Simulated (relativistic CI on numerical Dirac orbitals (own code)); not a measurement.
Method of calculation: Dirac-Coulomb-Breit CI, separate exchange-only KLI orbitals for each configuration, QED by a radiative potential, unscaled Slater integrals (own radial code, finite nucleus).

Configuration list (outside the closed core [Ar] 3d10): 4s²4p⁶4d¹⁰4f¹³, 4s²4p⁶4d¹⁰4f¹²5s, 4s²4p⁶4d¹⁰4f¹¹5s², 4s²4p⁶4d⁹4f¹⁴, 4s²4p⁶4d¹⁰4f¹²5p, 4s²4p⁶4d¹⁰4f¹¹5s5p, 4s²4p⁶4d¹⁰4f¹¹5p², 4s²4p⁶4d¹⁰4f¹²5d, 4s²4p⁶4d¹⁰4f¹¹5s5d, 4s²4p⁵4d¹⁰4f¹⁴, 4s²4p⁶4d⁹4f¹²5s², 4s²4p⁶4d¹⁰4f¹¹5p5d, 4s²4p⁶4d⁹4f¹³5s, 4s²4p⁶4d¹⁰4f¹²5f, 4s²4p⁶4d⁹4f¹²5s5p, 4s²4p⁶4d¹⁰4f¹²6s, 4s²4p⁶4d¹⁰4f¹¹5d², 4s4p⁶4d¹⁰4f¹⁴, 4s²4p⁶4d⁹4f¹³5p, 4s²4p⁶4d¹⁰4f¹²6p, 4s²4p⁶4d⁸4f¹⁴5s, 4s²4p⁶4d⁹4f¹²5p², 4s²4p⁶4d¹⁰4f¹²5g, 4s²4p⁶4d¹⁰4f¹²6d, 4s²4p⁶4d⁸4f¹⁴5p, 4s²4p⁵4d¹⁰4f¹²5s², 4s²4p⁶4d⁸4f¹³5s², 4s²4p⁶4d⁹4f¹³5d, 4s²4p⁶4d¹⁰4f¹²7s, 4s²4p⁶4d⁸4f¹⁴5d, 4s²4p⁵4d¹⁰4f¹³5s, 4s²4p⁵4d⁹4f¹⁴5s, 4s²4p⁶4d⁹4f¹³6s. Levels of other configurations are missing.

At this charge energies of transitions that change n are usually good to better than 1 %, and those within a shell (Δn = 0) to a few per cent.

Outline of the computed level scheme of Ra XXX. Lowest level of each configuration: 4s²4p⁶4d¹⁰4f¹³ ²F°7/2 at 0.000 eV; 4s²4p⁶4d¹⁰4f¹²5s ⁴H13/2 at 120.326 eV; 4s²4p⁶4d¹⁰4f¹²5p ⁴G°11/2 at 181.614 eV.

Some strong electric-dipole decays among the lowest 45 levels: 4s²4p⁶4d¹⁰4f¹²5p ²H°11/2 → 4s²4p⁶4d¹⁰4f¹²5s ²I13/2 (2.6e+10 s⁻¹); 4s²4p⁶4d¹⁰4f¹²5p ⁴G°11/2 → 4s²4p⁶4d¹⁰4f¹²5s ⁴H13/2 (2.5e+10 s⁻¹); 4s²4p⁶4d¹⁰4f¹²5p ²F°7/2 → 4s²4p⁶4d¹⁰4f¹²5s ⁴F9/2 (2.5e+10 s⁻¹); 4s²4p⁶4d¹⁰4f¹²5p ²K°13/2 → 4s²4p⁶4d¹⁰4f¹²5s ²I11/2 (2.2e+10 s⁻¹); 4s²4p⁶4d¹⁰4f¹²5p ⁴G°9/2 → 4s²4p⁶4d¹⁰4f¹²5s ⁴H11/2 (2.1e+10 s⁻¹); 4s²4p⁶4d¹⁰4f¹²5p ²I°13/2 → 4s²4p⁶4d¹⁰4f¹²5s ²H11/2 (2.1e+10 s⁻¹); 4s²4p⁶4d¹⁰4f¹²5p ⁴I°9/2 → 4s²4p⁶4d¹⁰4f¹²5s ⁴H7/2 (2.1e+10 s⁻¹); 4s²4p⁶4d¹⁰4f¹²5p ²G°9/2 → 4s²4p⁶4d¹⁰4f¹²5s ²G7/2 (1.9e+10 s⁻¹).

LS names give the leading component of a level, which can be under half, so a name can repeat, a term be missing and a line seem to break the LS rules.

Run time: the run behind this took 22 s of wall time on one thread (processor not recorded).
